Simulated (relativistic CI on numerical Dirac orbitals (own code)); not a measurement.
Forbidden transitions in Pa43+

Computed by Dirac-Coulomb-Breit CI, separate exchange-only KLI orbitals for each configuration, a model potential for QED, unscaled Slater integrals (own radial code, finite nucleus).

Configuration list (outside the closed core [Ar] 3d10): 4s2.4p6.4d10.4f2, 4s2.4p6.4d9.4f3, 4s2.4p6.4d10.4f.5s, 4s2.4p5.4d10.4f3, 4s2.4p6.4d10.4f.5p, 4s2.4p6.4d10.5s2, 4s.4p6.4d10.4f3, 4s2.4p6.4d10.5s.5p, 4s2.4p6.4d10.4f.5d, 4s2.4p6.4d9.4f2.5s, 4s2.4p6.4d10.5p2, 4s2.4p6.4d10.5s.5d, 4s2.4p6.4d10.4f.5f, 4s2.4p6.4d9.4f2.5p, 4s2.4p6.4d10.5p.5d, 4s2.4p6.4d10.4f.5g, 4s2.4p6.4d10.4f.6s, 4s2.4p6.4d10.5d2, 4s2.4p5.4d10.4f2.5s, 4s2.4p6.4d10.4f.6p, 4s2.4p6.4d10.4f.6d, 4s2.4p6.4d10.4f.6f, 4s2.4p6.4d10.4f.7s, 4s.4p6.4d10.4f.5s2, 4s2.4p6.4d10.4f.7p, 4s.4p6.4d10.4f2.5s, 4s.4p6.4d10.4f.5p2, 4p6.4d10.4f4, 4p6.4d9.4f5, 4p5.4d10.4f5, 4p6.4d10.4f2.5s2, 4p6.4d9.4f3.5s2, 4p5.4d10.4f3.5s2, 4p6.4d10.4f.5s2.5p, 4p6.4d10.4f.5s2.5d. Double excitations out of closed p, d and f shells are left out; levels of such configurations are missing from the list, as are those of other unlisted configurations, and high levels can miss mixing partners. These lack a partner that the ground configuration has and come out too high: 4s2.4p6.4d9.4f2.5s, 4s2.4p6.4d9.4f2.5p, 4s2.4p5.4d10.4f2.5s.

| λ vac (nm) | Lower | Upper | Type | A (s⁻¹) | gf | Branching (%) |
| --- | --- | --- | --- | --- | --- | --- |
| 4.0396 | 4s2.4p6.4d10.4f2 3H_6 [7] | 4s2.4p6.4d9.4f3 3K°_8 [148] | M2 | 8.65e+04 | 3.60e-07 | 79.3 |
| 4.0639 | 4s2.4p6.4d10.4f2 3H_6 [7] | 4s2.4p6.4d9.4f3 3K°_8 [139] | M2 | 1.10e+04 | 4.63e-08 | 27.0 |
| 4.1099 | 4s2.4p6.4d10.4f2 3F_2 [2] | 4s2.4p6.4d9.4f3 3P°_0 [56] | M2 | 1.68e+05 | 4.25e-08 | 2.8 |
| 4.1345 | 4s2.4p6.4d10.4f2 3H_6 [7] | 4s2.4p6.4d9.4f3 3K°_8 [119] | M2 | 1.99e+04 | 8.67e-08 | 45.0 |
| 4.1984 | 4s2.4p6.4d10.4f2 3H_6 [7] | 4s2.4p6.4d9.4f3 3K°_8 [93] | M2 | 5.31e+03 | 2.39e-08 | 37.6 |
| 4.2002 | 4s2.4p6.4d10.4f2 1I_6 [11] | 4s2.4p6.4d9.4f3 3K°_8 [139] | M2 | 1.26e+04 | 5.67e-08 | 31.0 |
| 4.2237 | 4s2.4p6.4d10.4f2 3H_6 [7] | 4s2.4p6.4d9.4f3 5I°_8 [85] | M2 | 2.80e+03 | 1.27e-08 | 9.6 |
| 4.3563 | 4s2.4p6.4d10.4f2 3H_6 [7] | 4s2.4p6.4d9.4f3 3L°_8 [55] | M2 | 1.68e+03 | 8.12e-09 | 31.4 |
| 49.689 | 4s2.4p6.4d10.4f2 3P_1 [9] | 4s2.4p6.4d10.4f2 1S_0 [13] | M1 | 9.10e+04 | 3.37e-06 | 99.7 |
| 58.874 | 4s2.4p6.4d10.4f2 3F_3 [5] | 4s2.4p6.4d10.4f2 3P_2 [12] | M1 | 1.02e+04 | 2.64e-06 | 26.7 |
| 61.109 | 4s2.4p6.4d9.4f3 5L°_8 [31] | 4s2.4p6.4d9.4f3 3K°_8 [105] | M1 | 8.53e+03 | 8.12e-06 | 25.8 |
| 62.943 | 4s2.4p6.4d9.4f3 5L°_9 [43] | 4s2.4p6.4d9.4f3 3L°_9 [126] | M1 | 6.43e+03 | 7.26e-06 | 27.8 |
| 64.277 | 4s2.4p6.4d9.4f3 5K°_7 [32] | 4s2.4p6.4d9.4f3 3K°_8 [105] | M1 | 3.97e+03 | 4.18e-06 | 12.0 |
| 67.301 | 4s2.4p6.4d9.4f3 5L°_9 [43] | 4s2.4p6.4d9.4f3 3K°_8 [119] | M1 | 4.65e+03 | 5.37e-06 | 10.5 |
| 68.909 | 4s2.4p6.4d9.4f3 3M°_10 [48] | 4s2.4p6.4d9.4f3 3L°_9 [126] | M1 | 8.90e+03 | 1.20e-05 | 38.5 |
| 70.200 | 4s2.4p6.4d10.4f2 3F_2 [2] | 4s2.4p6.4d10.4f2 3P_2 [8] | M1 | 1.65e+04 | 6.10e-06 | 94.8 |
| 71.786 | 4s2.4p6.4d10.4f2 3H_5 [3] | 4s2.4p6.4d10.4f2 1I_6 [11] | M1 | 2.75e+04 | 2.77e-05 | 87.4 |
| 72.574 | 4s2.4p6.4d9.4f3 3I°_7 [47] | 4s2.4p6.4d9.4f3 3K°_8 [119] | M1 | 4.96e+03 | 6.65e-06 | 11.2 |
| 74.143 | 4s2.4p6.4d10.4f2 3H_5 [3] | 4s2.4p6.4d10.4f2 3F_4 [10] | M1 | 2.30e+03 | 1.70e-06 | 6.6 |
| 74.290 | 4s2.4p6.4d9.4f3 5K°_7 [32] | 4s2.4p6.4d9.4f3 3K°_8 [93] | M1 | 4.50e+03 | 6.33e-06 | 31.9 |
| 74.952 | 4s2.4p6.4d9.4f3 3L°_8 [55] | 4s2.4p6.4d9.4f3 3L°_9 [126] | M1 | 4.98e+03 | 7.98e-06 | 21.5 |
| 75.318 | 4s2.4p6.4d9.4f3 5L°_9 [43] | 4s2.4p6.4d9.4f3 3K°_8 [105] | M1 | 5.03e+03 | 7.27e-06 | 15.2 |
| 79.336 | 4s2.4p6.4d10.4f2 3H_4 [1] | 4s2.4p6.4d10.4f2 1G_4 [4] | M1 | 9.19e+03 | 7.81e-06 | 99.6 |
| 79.967 | 4s2.4p6.4d9.4f3 3M°_10 [48] | 4s2.4p6.4d9.4f3 3N°_11 [109] | M1 | 9.57e+03 | 2.11e-05 | 95.8 |
| 80.893 | 4s2.4p6.4d9.4f3 3L°_9 [72] | 4s2.4p6.4d9.4f3 3M°_10 [145] | M1 | 1.10e+04 | 2.26e-05 | 28.5 |
| 81.214 | 4s2.4p6.4d9.4f3 3L°_8 [55] | 4s2.4p6.4d9.4f3 3K°_8 [119] | M1 | 7.42e+03 | 1.25e-05 | 16.8 |
| 82.935 | 4s2.4p6.4d10.4f2 3P_2 [8] | 4s2.4p6.4d10.4f2 3P_2 [12] | M1 | 2.21e+04 | 1.14e-05 | 57.9 |
| 83.108 | 4s2.4p6.4d9.4f3 5K°_7 [32] | 4s2.4p6.4d9.4f3 5I°_8 [85] | M1 | 2.08e+04 | 3.65e-05 | 70.9 |
| 85.192 | 4s2.4p6.4d9.4f3 1M°_9 [75] | 4s2.4p6.4d9.4f3 3M°_10 [145] | M1 | 1.42e+04 | 3.25e-05 | 36.9 |
| 86.251 | 4s2.4p6.4d10.4f2 1G_4 [4] | 4s2.4p6.4d10.4f2 3F_4 [10] | M1 | 1.50e+04 | 1.51e-05 | 43.1 |
| 86.635 | 4s2.4p6.4d9.4f3 3I°_7 [52] | 4s2.4p6.4d9.4f3 3K°_8 [105] | M1 | 9.52e+03 | 1.82e-05 | 28.8 |
| 87.923 | 4s2.4p6.4d10.4f2 3F_3 [5] | 4s2.4p6.4d10.4f2 3F_4 [10] | M1 | 1.73e+04 | 1.80e-05 | 49.7 |
| 88.959 | 4s2.4p6.4d9.4f3 5L°_8 [31] | 4s2.4p6.4d9.4f3 1M°_9 [75] | M1 | 2.26e+04 | 5.08e-05 | 82.0 |
| 93.359 | 4s2.4p6.4d10.4f2 3H_4 [1] | 4s2.4p6.4d10.4f2 3H_5 [3] | M1 | 2.63e+04 | 3.78e-05 | 100.0 |
| 94.186 | 4s2.4p6.4d9.4f3 5L°_8 [31] | 4s2.4p6.4d9.4f3 3L°_9 [72] | M1 | 8.07e+03 | 2.04e-05 | 84.6 |
| 98.914 | 4s2.4p6.4d9.4f3 5L°_10 [86] | 4s2.4p6.4d9.4f3 3M°_10 [145] | M1 | 1.26e+04 | 3.88e-05 | 32.7 |
| 101.94 | 4s2.4p6.4d9.4f3 3K°_8 [62] | 4s2.4p6.4d9.4f3 3L°_9 [120] | M1 | 8.77e+03 | 2.60e-05 | 52.2 |
| 102.22 | 4s2.4p6.4d9.4f3 5L°_9 [43] | 4s2.4p6.4d9.4f3 5L°_10 [86] | M1 | 8.58e+03 | 2.82e-05 | 49.1 |
| 106.06 | 4s2.4p6.4d10.4f2 3P_1 [9] | 4s2.4p6.4d10.4f2 3P_2 [12] | M1 | 5.63e+03 | 4.75e-06 | 14.8 |
| 107.33 | 4s2.4p6.4d10.4f2 3F_2 [2] | 4s2.4p6.4d10.4f2 3F_3 [5] | M1 | 1.51e+04 | 1.83e-05 | 94.0 |
| 118.95 | 4s2.4p6.4d9.4f3 3M°_10 [48] | 4s2.4p6.4d9.4f3 5L°_10 [86] | M1 | 8.81e+03 | 3.92e-05 | 50.4 |
| 122.64 | 4s2.4p6.4d9.4f3 5L°_9 [43] | 4s2.4p6.4d9.4f3 1M°_9 [75] | M1 | 4.79e+03 | 2.05e-05 | 17.4 |
| 125.24 | 4s2.4p6.4d10.4f2 3H_6 [7] | 4s2.4p6.4d10.4f2 1I_6 [11] | M1 | 3.97e+03 | 1.21e-05 | 12.6 |
| 128.40 | 4s2.4p6.4d9.4f3 3L°_7 [20] | 4s2.4p6.4d9.4f3 5L°_8 [31] | M1 | 1.63e+04 | 6.84e-05 | 99.8 |
| 168.20 | 4s2.4p6.4d10.4f2 3H_5 [3] | 4s2.4p6.4d10.4f2 3H_6 [7] | M1 | 2.56e+03 | 1.41e-05 | 100.0 |

Terms are leading LS components. Brackets give the number of a level in order of energy, since labels repeat. The list gives strong lines, with weight on those to low levels, among the lowest 400 of 5842 levels, so that lines to higher ones, which can be the strongest, are missing. Levels whose partners in the same complex of configurations lie outside the list can be far off, and so can their lines. Rates are taken at the computed energies, electric ones in the length gauge.

At this charge energies of transitions that change n are usually good to better than 1 %, and those within a shell (Δn = 0) to a few per cent.

LS names give the leading component of a level, which can be under half, so a name can repeat, a term be missing and a line seem to break the LS rules.

The calculation behind this needed 5.1 s of wall time on one thread of Intel Xeon 6975P-C (Granite Rapids). The host was shared, so the time is rough.
